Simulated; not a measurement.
Charge is removed step by step from the 7s level of the hassium ion Hs+, starting from [Rn] 5f14 6d5 7s2. Method: scalar-relativistic Kohn-Sham, r2SCAN, spin-unpolarised, spherical densities, finite nucleus; meta-GGA in the generalised Kohn-Sham scheme; Fermi nuclear charge, rms radius 5.97 fm (estimated from 0.836 A^(1/3) + 0.57 fm); computed with a radial shooting solver on a logarithmic mesh with Libxc functionals.

removed (e)  E - E(0) (eV)  eigenvalue (eV)  E minus straight line (eV)
0                    0.000          -15.930                       0.000
0.1                  1.630          -16.695                      -0.349
0.2                  3.337          -17.464                      -0.622
0.3                  5.120          -18.236                      -0.818
0.4                  6.982          -19.012                      -0.936
0.5                  8.920          -19.793                      -0.977
0.6                 10.937          -20.576                      -0.939
0.7                 13.033          -21.364                      -0.823
0.8                 15.207          -22.155                      -0.628
0.9                 17.461          -22.950                      -0.354
1                   19.794          -23.749                       0.000

Removing the whole electron costs 19.794 eV by Delta-SCF, against 15.930 eV from minus the eigenvalue at the starting occupation. Slater's transition state (half an electron removed) gives 19.793 eV. Integrating minus the eigenvalue over the occupation (Janak's theorem) gives 19.808 eV. In this scalar-relativistic scheme the density is built from large components alone, so the theorem holds only approximately. The mean slope of the eigenvalue, de/dn, is 7.82 eV per electron. Ionisation energy of Hs+ in the NIST Atomic Spectra Database: 18.2 eV (semi-empirical).

Beside tabulated values, note that spin-unpolarised runs miss the spin-polarisation part of the exchange energy of open shells, and scalar-relativistic runs lack spin-orbit coupling.

Time and hardware: 11 timed runs behind this took 0.15 to 0.17 s of wall time each (median 0.16 s), on one thread (processor not recorded).
